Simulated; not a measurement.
C4H10BF, SMILES `CCB(F)CC`, relaxed with RKS PBE-D4/def2-SVP in the Gaussian-basis code of the program from a rough embedded geometry. The force threshold is 0.03 eV/Å; the program also tests the step.

Charge 0, multiplicity 1.

Start:

```xyz
16

C    -1.984   -0.889   -0.375
C    -1.139    0.345   -0.727
B    -0.245    0.873    0.518
F    -0.886    1.430    1.607
C     1.335    0.895    0.388
C     1.927   -0.520    0.311
H    -2.634   -0.617    0.493
H    -1.268   -1.674   -0.040
H    -2.520   -1.241   -1.199
H    -1.810    1.144   -1.059
H    -0.472    0.064   -1.589
H     1.670    1.460   -0.539
H     1.781    1.398    1.336
H     1.641   -1.133    1.223
H     1.544   -1.060   -0.609
H     3.061   -0.475    0.260
```

```tsv
step	energy (eV)	largest force (eV/Å)	largest move (Å)
1	-7690.6844	2.319	0.000
2	-7690.8860	1.817	0.180
3	-7690.9824	1.214	0.096
4	-7691.0141	0.672	0.048
5	-7691.0266	0.134	0.032
6	-7691.0279	0.037	0.017
7	-7691.0284	0.020	0.022
```

End:

```xyz
16

C    -1.978   -0.875   -0.330
C    -1.111    0.327   -0.757
B    -0.222    0.887    0.422
F    -0.880    1.352    1.506
C     1.355    0.907    0.437
C     1.955   -0.509    0.318
H    -2.617   -0.625    0.542
H    -1.352   -1.744   -0.040
H    -2.648   -1.213   -1.147
H    -1.780    1.158   -1.084
H    -0.493    0.062   -1.640
H     1.693    1.513   -0.436
H     1.738    1.417    1.346
H     1.681   -1.143    1.186
H     1.597   -1.031   -0.594
H     3.063   -0.485    0.268
```

Run time 9 s (4 threads of an Intel Xeon 6975P-C on a shared host); peak host memory 0.2 GiB.
